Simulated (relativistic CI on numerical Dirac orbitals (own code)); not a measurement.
# One change at a time: Lr³³⁺

Base calculation: Dirac-Coulomb-Breit CI, orbitals from a KLI potential per configuration, model QED (radiative potential, 1s self-energy scaled to tabulated hydrogen-like ionisation energies), unscaled Slater integrals.

Configurations in the expansion (outside the closed core [Kr] 4d10 4f14): 5s2.5p6.5d2, 5s2.5p6.5d.5f, 5s2.5p5.5d3, 5s2.5p6.5d.5g, 5s2.5p6.5d.6s, 5s2.5p5.5d2.5f, 5s.5p6.5d3, 5s2.5p6.5f.6s, 5s2.5p6.5d.6p, 5s2.5p5.5d2.5g, 5s.5p6.5d2.5f, 5s2.5p6.6s.6p, 5s2.5p6.5f.5g, 5s2.5p6.5d.6d, 5s2.5p5.5d2.6s, 5s.5p6.5d2.5g, 5s2.5p6.5d.6f, 5s2.5p6.5g.6p, 5s2.5p5.5d2.6p, 5s2.5p6.5d.7s, 5s2.5p6.5f2, 5s2.5p5.5f3, 5s2.5p6.5g2, 5s2.5p5.5f.5g2, 5s2.5p6.6s2, 5s2.5p5.5f.6s2, 5p6.5d4, 5p5.5d5, 5p5.5d4.5f, 5s2.5p6.5f.6p, 5s2.5p5.5f2.6p, 5s2.5p6.5g.6s, 5s2.5p5.5f.5g.6s, 5s2.5p6.6p2, 5s2.5p5.5f.6p2. Double excitations out of closed p, d and f shells are left out; levels of such configurations are missing from the list, as are those of other unlisted configurations, and high levels can miss mixing partners. These lack a partner that the ground configuration has and come out too high: 5s2.5p5.5d2.5g, 5s.5p6.5d2.5f, 5s2.5p5.5d2.6s, 5s.5p6.5d2.5g, 5s2.5p5.5d2.6p.

Variants: (1) QED terms removed; (2) non-relativistic limit. Shifts of the energy above 5s2.5p6.5d2 3F_2, in cm⁻¹, for the lowest level and the first level of each name with at least 55 % of one term (blank where a level changes its place among those of its configuration and J or its character, or is not in the variant):

```json
{"Level": "5s2.5p6.5d2 3F_2", "Base": "0", "Δ(1)": "0", "Δ(2)": "0"}
{"Level": "5s2.5p6.5d2 3P_0", "Base": "51850", "Δ(1)": "-6", "Δ(2)": "-22067"}
{"Level": "5s2.5p6.5d2 3F_3", "Base": "185504", "Δ(1)": "-400", "Δ(2)": "-185503"}
{"Level": "5s2.5p6.5d2 3P_1", "Base": "216589", "Δ(1)": "-395", "Δ(2)": "-186806"}
{"Level": "5s2.5p6.5d2 1G_4", "Base": "217587", "Δ(1)": "-401", "Δ(2)": ""}
{"Level": "5s2.5p6.5d2 3F_4", "Base": "389948", "Δ(1)": "-796", "Δ(2)": ""}
{"Level": "5s2.5p6.5d2 1S_0", "Base": "465940", "Δ(1)": "-792", "Δ(2)": "-348774"}
{"Level": "5s2.5p5.5d3 3P°_1", "Base": "1494197", "Δ(1)": "+1552", "Δ(2)": ""}
{"Level": "5s2.5p5.5d3 3I°_7", "Base": "1499500", "Δ(1)": "+1561", "Δ(2)": "-442025"}
```

At this charge energies of transitions that change n are usually good to better than 1 %, and those within a shell (Δn = 0) to a few per cent. Terms inside the open d or f shell come out 10 to 20 % too wide with unscaled integrals.

Ionisation energy from the two ground configurations alone: base 1060.9 eV. The NIST ASD value (theoretical) is 1061 eV.

LS names give the leading component of a level, which can be under half, so a name can repeat, a term be missing and a line seem to break the LS rules.

Cost: 3 timed runs behind this needed 8.5 to 13 s of wall time each, on one thread of AMD EPYC 7R43 (Zen 3). The hosts were shared with other jobs, which can slow a run.
